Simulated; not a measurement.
Species: neutral tellurium. Configuration: [Kr] 4d10 5s2 5p4 (the NIST ground configuration). Calculated with a radial shooting solver on a logarithmic mesh with Libxc functionals: Dirac Kohn-Sham, AM05, spin-unpolarised, spherical densities, finite nucleus; open shells are shared between the two j in proportion to 2j + 1; Fermi nuclear charge, rms radius 4.7423 fm.

Normalised radial functions P(r) = r R(r) (large component), r in bohr:

r,4d5/2,5p1/2
0.001118,0.0000,0.0010
0.001491,0.0000,0.0014
0.002004,0.0000,0.0021
0.002673,0.0000,0.0032
0.003566,0.0001,0.0048
0.004794,0.0002,0.0075
0.006394,0.0004,0.0115
0.008528,0.0010,0.0177
0.01137,0.0022,0.0272
0.01529,0.0050,0.0414
0.0204,0.0109,0.0608
0.0272,0.0229,0.0855
0.03658,0.0474,0.1134
0.04878,0.0918,0.1348
0.06506,0.1674,0.1357
0.08678,0.2815,0.0975
0.1167,0.4301,0.0062
0.1556,0.5604,-0.1138
0.2075,0.5874,-0.2001
0.279,0.3992,-0.1644
0.3722,-0.0302,0.0194
0.4964,-0.5831,0.2447
0.6621,-1.0066,0.3151
0.8901,-1.0890,0.1085
1.187,-0.8484,-0.2620
1.583,-0.4946,-0.5805
2.129,-0.2080,-0.6945
2.839,-0.0628,-0.5872
3.787,-0.0122,-0.3710
5.051,-0.0013,-0.1740
6.791,-0.0001,-0.0561
9.058,0.0000,-0.0122

4d5/2: eigenvalue -40.938 eV, 1 radial node at r = 0.366 bohr, <r> = 0.978 bohr, 90 % of the charge inside 1.50 bohr. 5p1/2: eigenvalue -6.480 eV, 3 radial nodes at r = 0.119, 0.363, 0.975 bohr, <r> = 2.57 bohr, 90 % of the charge inside 3.90 bohr.

The calculation behind this needed 0.16 s on one thread (processor not recorded).
